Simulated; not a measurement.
Ideal-gas functions of CH4FOSb, SMILES `O[CH](F)[SbH2]` at 500 K and 1 bar, from a frequency run at PBE0-D4/def2-TZVP.

Molar mass 172.8 g/mol, point group C1 (symmetry number 1), electronic degeneracy 1, moments of inertia 57.602, 249.911, 290.52 u Å². Harmonic wavenumbers (cm⁻¹, unscaled): 116, 210, 240, 418, 448, 578, 602, 695, 833, 994, 1144, 1223, 1325, 1421, 1942, 1964, 3095, 3830.

Use S(trans) = R[1.5 ln M + 2.5 ln T − 1.1517]; rotational temperatures θ = 24.2544 K / I; S(rot) = R[ln(√π/σ · √(T³/θAθBθC)) + 1.5]; for each mode x = 1.438777 ν̃/T, S = R[x/(eˣ − 1) − ln(1 − e⁻ˣ)] and H = RT x/(eˣ − 1); 1 cm⁻¹ = 0.0119627 kJ/mol; R = 8.31446 J/(mol·K).

Problem. By hand: the entropy, in J/(mol·K).

Solution. Translation 183.9. Rotation: θ = 0.4211, 0.0971, 0.0835 K, giving 118.3. Vibration, mode by mode: 17.48, 12.63, 11.56, 7.26, 6.76, 4.98, 4.71, 3.81, 2.79, 1.93, 1.37, 1.14, 0.90, 0.72, 0.21, 0.19, 0.01, 0.00, in all 78.5. Electronic 0.0. Sum 380.7 J/(mol·K).

Problem. By hand: H − E and G − E in kJ/mol, counted from the electronic energy.

Solution. Zero-point energy ½ × 21078 × 0.0119627 = 126.1; thermal vibration 21.6; translation, rotation and pV give 4 RT = 16.6. H − E = 164.3 kJ/mol, and G − E = 164.3 − 500 × 380.7/1000 = -26.0 kJ/mol.

Vibration gives 21 % of the entropy, 17.5 J/(mol·K) of it from the mode under 150 cm⁻¹: soft modes count most, and the harmonic formula is weakest for them. The sum counts one conformer and one mirror image; others add a mixing term.

Wall-clock times of runs on this molecule (8 atoms): PBE0-D4/def2-TZVP relaxation, 26 s; PBE0-D4/def2-TZVP vibrational analysis, 80 s. They ran on 4 threads (processor not recorded). The program was a development build.
